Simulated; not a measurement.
One change: `N[Si]1(F)[CH2][GeH2]1` becomes `F[SiH]1[CH2][GeH2]1`.

PBE0-D4/def2-TZVP geometries, multiplicity 1. Each molecule was computed in one conformer, which needn't be the lowest.

Scalar relativity is left out up to krypton.

| property | `N[Si]1(F)[CH2][GeH2]1` |
| --- | --- |
| LUMO energy (PBE0/def2-TZVPP) / eV | -0.11 |
| HOMO energy (PBE/def2-TZVPP) / eV | -5.54 |
| LUMO energy (B3LYP/def2-TZVPP) / eV | -0.38 |
| HOMO–LUMO gap (B3LYP/def2-TZVPP) / eV | 6.01 |
| HOMO–LUMO gap (PBE/def2-TZVPP) / eV | 4.59 |
| size of the dipole moment (B3LYP/def2-TZVPP) / D | 1.97 |

**Question.** What does the change do to each property? (Best estimate.)

**Answer.** The calculation gave: 
```
                                        property  `F[SiH]1[CH2][GeH2]1`  shift
              LUMO energy (PBE0/def2-TZVPP) / eV                  -0.42  -0.31
               HOMO energy (PBE/def2-TZVPP) / eV                  -5.77  -0.23
             LUMO energy (B3LYP/def2-TZVPP) / eV                  -0.60  -0.22
           HOMO–LUMO gap (B3LYP/def2-TZVPP) / eV                   6.00  -0.01
             HOMO–LUMO gap (PBE/def2-TZVPP) / eV                   4.47  -0.12
size of the dipole moment (B3LYP/def2-TZVPP) / D                   1.24  -0.73
```

With PBE0 the HOMO falls by 0.22 eV and the LUMO falls by 0.31 eV, so the gap narrows by about 0.09 eV. PBE moves the HOMO by -0.23 eV and ωB97M-V by -0.21 eV. Dipoles are sizes alone; their direction can turn.

Positive LUMOs are unbound, so they and the gaps depend on the basis.

B3LYP here is the variant with VWN-RPA as its local correlation; programs differ in this.

Wall times of runs on species here (9 to 11 atoms): PBE0-D4/def2-TZVPP single point (2 runs), 2.6 to 4.6 s each; B97M-V/def2-TZVPP single point, 12 s; wB97M-V/def2-TZVPP single point (2 runs), 9.5 to 17 s each; PBE0-D4/def2-TZVP relaxation (2 runs), 26 to 54 s each; PBE0-D4/def2-TZVP vibrational analysis, 3.7 min. They ran on 4 threads of Arm Neoverse V1 or Arm Neoverse V2. The hosts were shared with other jobs. The program was a development build.
